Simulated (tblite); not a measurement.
Calculated harmonic vibrations of the isolated species, GFN2-xTB (tblite), most abundant isotopes, no scaling. Against measured fundamentals such values can be off by several per cent, at times by over 20. Modes of hydrogen on silicon can be 10 to 20 % off. One conformer each. Thermal functions are those of the rigid rotor and harmonic oscillator, without mixing of conformers.

Task: Order these by their ideal-gas entropy at 298.15 K and 1 bar, highest first (cal/(mol K)).
A. `CCN1N=CC=C1C1CC1`
B. `CCc1cc(C)nnc1C`
C. `CCC#C[CH-]C#N`
D. `C=CN([SiH3])[C@@H](C)CN`
E. `c1(C)c(C2CC2)n(C)nc1`
F. `C[SiH](C)NNC1CC1`
G. `C=CCC(=O)Cl`

Result: F (107.0), D (104.1), B (101.5), E (99.5), A (97.7), C (91.3), G (84.7).

```
                 SMILES  atoms  mass (u)  symmetry number  modes under 300 cm⁻¹  ZPE (kcal/mol)  S translation (cal/(mol K))  S rotation  S vibration      S    Cp
       C[SiH](C)NNC1CC1     22    130.09                1                    10           116.1                         40.5        29.4         37.1  107.0  43.2
C=CN([SiH3])[C@@H](C)CN     22    130.09                1                    10           114.0                         40.5        29.2         34.4  104.1  43.7
         CCc1cc(C)nnc1C     22    136.10                1                     9           115.4                         40.7        29.6         31.2  101.5  41.1
       Cc1cnn(C)c1C1CC1     22    136.10                1                     8           116.4                         40.7        29.4         29.4   99.5  39.5
         CCn1nccc1C1CC1     22    136.10                1                     7           117.0                         40.7        29.6         27.5   97.7  38.3
          CCC#C[CH-]C#N     13     92.05                1                     5            60.2                         39.5        28.0         23.8   91.3  29.8
            C=CCC(=O)Cl     11    104.00                1                     3            49.2                         39.9        27.6         17.3   84.7  24.7
```

Entropies and Cp are for 298.15 K and 1 bar.

Timing: 4 of the runs behind this (GFN2-xTB harmonic vibrations; inputs of 11 to 22 atoms) took 0.18 to 0.93 s of wall time each, on one thread of various Arm Neoverse and Intel Xeon processors. The hosts were shared with other jobs, which can slow a run.
